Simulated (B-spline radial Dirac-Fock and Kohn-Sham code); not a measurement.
**Scattering functions of Lr**

System: atomic lawrencium, configuration [Rn] 5f12 6d2 7s2 7p1 (an excited configuration).

Level of theory: Dirac-Fock densities; a radial finite-basis atomic code. f₀ is the Fourier transform of the spherical electron density, S the Waller-Hartree incoherent function, and s = sin θ/λ.

| s (Å⁻¹) | f₀ | S |
| --- | --- | --- |
| 0 | 103.000 | 0.000 |
| 0.05 | 101.228 | 2.171 |
| 0.1 | 97.236 | 5.943 |
| 0.15 | 92.602 | 9.496 |
| 0.2 | 87.852 | 12.789 |
| 0.25 | 83.125 | 15.857 |
| 0.3 | 78.507 | 18.681 |
| 0.35 | 74.086 | 21.326 |
| 0.4 | 69.938 | 23.853 |
| 0.45 | 66.107 | 26.270 |
| 0.5 | 62.606 | 28.562 |
| 0.6 | 56.533 | 32.785 |
| 0.7 | 51.506 | 36.649 |
| 0.8 | 47.289 | 40.243 |
| 0.9 | 43.696 | 43.574 |
| 1 | 40.590 | 46.662 |
| 1.1 | 37.863 | 49.545 |
| 1.2 | 35.428 | 52.240 |
| 1.4 | 31.181 | 57.023 |
| 1.6 | 27.508 | 60.940 |
| 1.8 | 24.288 | 64.137 |
| 2 | 21.519 | 66.867 |
| 2.5 | 16.603 | 72.671 |
| 3 | 13.903 | 77.605 |
| 3.5 | 12.192 | 81.668 |
| 4 | 10.723 | 84.840 |
| 5 | 8.061 | 89.244 |
| 6 | 6.227 | 92.229 |

f₀ starts at the number of electrons, 103, and has fallen to half at s ≈ 0.70 Å⁻¹. The sum of ⟨r²⟩ over the electrons is 105.7 bohr². It fixes the forward electron scattering factor, f_e(0) = (a₀/3)Σ⟨r²⟩ = 18.637 Å.

Values without a named source are computed, but for edge energies of neutral atoms, which are taken from tables.
